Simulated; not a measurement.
Program: an electronic-structure code. Geometries: PBE0-D4/def2-TZVP. ΔE: electronic, gas phase. CCSD(T)/CBS is the MP2 limit (def2-TZVPP, def2-QZVPP) plus CCSD(T) − MP2 in def2-TZVPP, frozen cores. This one scheme is used for every species. Functionals use def2-TZVPP. B3LYP here is the variant with VWN-RPA as its local correlation; programs differ in this. One conformer a species, not always the lowest.

Reaction (ligand exchange at the Si–O bond): `C[SiH](S)O[SiH3]` + `[OH][Al]([OH])[SH]` → `[OH][Al]([SH])[O][SiH3]` + `C[SiH](O)S`

`C[SiH](S)O[SiH3]`:

Z-matrix (Å, degrees):
```
C
Si 1 1.854
H 1 1.093 2 110.9
H 1 1.093 2 110.1 3 119.7
H 1 1.092 2 110.8 3 -120.4
S 2 2.141 1 106.4 3 57.0
O 2 1.637 1 110.9 3 -63.9
H 2 1.482 1 112.6 3 176.9
H 6 1.344 2 94.5 1 170.4
Si 7 1.640 2 139.9 1 94.3
H 10 1.483 7 107.5 2 -171.7
H 10 1.486 7 110.7 2 -52.2
H 10 1.485 7 110.5 2 68.8
```

`[OH][Al]([OH])[SH]`:

Z-matrix (Å, degrees):
```
Al
O 1 1.687
S 1 2.166 2 116.6
O 1 1.690 2 125.9 3 -180.0
H 2 0.954 1 126.3 3 -180.0
H 3 1.345 1 91.4 2 -180.0
H 4 0.955 1 125.7 2 0.1
```

`[OH][Al]([SH])[O][SiH3]`:

Cartesian coordinates in Å:
```
O -2.514 -0.141 -0.230
Al -1.022 0.627 -0.381
S -0.870 2.632 -1.205
O 0.360 -0.174 0.111
Si 1.468 -1.217 0.680
H -3.348 0.247 -0.487
H 0.466 2.648 -1.058
H 1.675 -2.324 -0.291
H 1.026 -1.790 1.979
H 2.760 -0.509 0.883
```

`C[SiH](O)S`:

Z-matrix (Å, degrees):
```
C
Si 1 1.852
H 1 1.092 2 110.6
H 1 1.093 2 110.2 3 120.2
H 1 1.092 2 110.7 3 -120.3
O 2 1.646 1 105.8 3 -177.6
S 2 2.141 1 113.0 3 59.5
H 2 1.487 1 112.4 3 -55.4
H 6 0.959 2 116.8 1 -171.3
H 7 1.345 2 94.6 1 54.7
```

| level | ΔE (kJ/mol) | difference from CCSD(T)/CBS |
| --- | --- | --- |
| PBE-D4 | -7.4 | 0.0 |
| r2SCAN-D4 | -9.2 | -1.8 |
| PBE0-D4 | -8.5 | -1.1 |
| B3LYP-D4 | -7.0 | 0.4 |
| ωB97X-V | -8.3 | -0.9 |
| ωB97M-V | -8.1 | -0.7 |
| B2PLYP | -10.8 | -3.4 |
| PBE | -10.9 | -3.5 |
| r2SCAN | -10.1 | -2.7 |
| PBE0 | -11.6 | -4.2 |
| B3LYP | -12.5 | -5.1 |
| HF/def2-TZVPP | -15.1 | -7.7 |
| MP2/def2-TZVPP | -8.0 | -0.6 |
| SCS-MP2/def2-TZVPP | -9.3 | -1.9 |
| CCSD/def2-TZVPP | -10.1 | -2.7 |
| CCSD(T)/def2-TZVPP | -9.2 | -1.8 |
| HF/def2-QZVPP | -15.2 | -7.8 |
| MP2/def2-QZVPP | -7.0 | 0.4 |
| SCS-MP2/def2-QZVPP | -8.4 | -1.0 |
| HF/CBS(def2) | -15.2 | -7.8 |
| MP2/CBS(def2) | -6.2 | 1.2 |
| CCSD/CBS(def2) | -8.3 | -0.9 |
| CCSD(T)/CBS | -7.4 | 0 |

Largest T1 diagnostic among the species: 0.012.

In def2-TZVPP, CCSD(T) changes the Hartree–Fock value by +5.9 kJ/mol (the triples alone add +0.9 kJ/mol) and MP2 changes it by +7.1 kJ/mol. The D4 term adds +5.5 kJ/mol with B3LYP and +3.1 kJ/mol with PBE0; it sums over pairs of atoms, weighted by their polarisabilities, and B3LYP, whose exchange is more repulsive, gets the larger term.

CCSD(T)/CBS has its own doubt, a few kJ/mol and more with outer-core shells, so smaller differences from it don't rank the levels.

Wall times of runs on species here (7 to 13 atoms): PBE-D4/def2-TZVPP single point (4 runs), 2.8 to 5.5 s each on 2 to 4 threads; B3LYP-D4/def2-TZVPP single point (4 runs), 6 to 10 s each on 2 to 4 threads; CCSD(T)/def2-QZVPP single point, 7.5 s on one NVIDIA H100 GPU, with 2 threads; wB97M-V/def2-TZVPP single point (4 runs), 14 to 23 s each on 2 to 4 threads; PBE0-D4/def2-TZVP relaxation (4 runs), 32 s to 6.5 min each on 2 to 4 threads; PBE0-D4/def2-TZVP vibrational analysis (2 runs), 2.4 to 2.5 min each on 2 to 4 threads. They ran on Arm Neoverse V1 or Arm Neoverse V2 (where recorded). Some hosts and some GPUs were shared, so the times are rough. The program was a development build.
